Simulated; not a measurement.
Basis-set extrapolation for C₆H₉BClNSi (`BN([SiH2]Cl)c1ccccc1`) (PBE0-D4/def2-TZVP geometry, frozen core). Multiplicity 1, RHF reference.

|  | def2-TZVPP | def2-QZVPP |
| --- | --- | --- |
| HF | -1060.261446 | -1060.296737 |
| MP2 correlation | -1.558655 | -1.667667 |
| CCSD(T) correlation | -1.699112 | not run |

Energies in hartree. Use E(X) = E(∞) + A·exp(−7.88·√X) for Hartree–Fock and E(X) = E(∞) + B·X^(−2.97) for correlation, with X = 3 and 4, and add CCSD(T) minus MP2 of the smaller set to the MP2 limit.

**Question.** What is the CCSD(T) energy at the basis-set limit?

**Answer.** HF limit: -1060.296737 + (-0.035291) × 0.13774 = -1060.30160. MP2 limit: -1.667667 + (-0.109012) × 0.74074 = -1.74842. Higher-order term: -1.699112 − (-1.558655) = -0.14046. Total: -1062.19048 hartree, 603.7 kJ/mol below CCSD(T)/def2-TZVPP.

Wall-clock time of a run on this molecule: CCSD(T)/def2-TZVPP single point, 54 s. It ran on one NVIDIA H100 GPU, with 4 threads of AMD EPYC 7R13. Shared host and GPU; development build.
